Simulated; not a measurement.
Q: These are the eigenvalues of the occupied orbitals of an atom or ion with whole-number occupations (eV). Method: scalar-relativistic Kohn-Sham, PBE, spin-polarised, spherical densities, finite nucleus; Fermi nuclear charge, rms radius of each element as measured or else 0.836 A^(1/3) + 0.57 fm; computed with a radial shooting solver on a logarithmic mesh with Libxc functionals.

orbital  eigenvalue
1s up     -206853.2
1s down   -206853.2
2s up     -42694.21
2s down   -42694.20
2p up     -31418.98
2p down   -31418.96
3s up     -11523.51
3s down   -11523.50
3p up     -8527.685
3p down   -8527.673
3d up     -6811.525
3d down   -6811.515
4s up     -3341.239
4s down   -3341.223
4p up     -2373.282
4p down   -2373.266
4d up     -1721.240
4d down   -1721.223
4f up     -1129.885
4f down   -1129.869
5s up     -893.9177
5s down   -893.8876
5p up     -569.6080
5p down   -569.5809
5d up     -329.5875
5d down   -329.5525
6s up     -176.2358
6s down   -176.1550
5f up     -111.7421
5f down   -111.6931
6p up      -85.6751
6p down    -85.6076
6d up      -21.6677
6d down    -21.3212
7s up      -18.7578
7s down    -17.6558
7p up       -4.7905

Which element is it, and in what charge state? The configuration may be excited. Open shells, if any, are filled with parallel spins first.

A: Z = 115, moscovium, charge 0: Mc in [Rn] 5f14 6d10 7s2 7p3. The list shows which subshells hold electrons but not how many an open one holds; the 1s level, -7601.7 hartree, gives Z - s = 123.3 by -(Z - s)^2/2, which with screening and relativity narrows Z to a few neighbours, and the depths of the outer levels then fix element, charge and occupations together.

The calculation behind this took 0.51 s of wall time on one thread (processor not recorded).
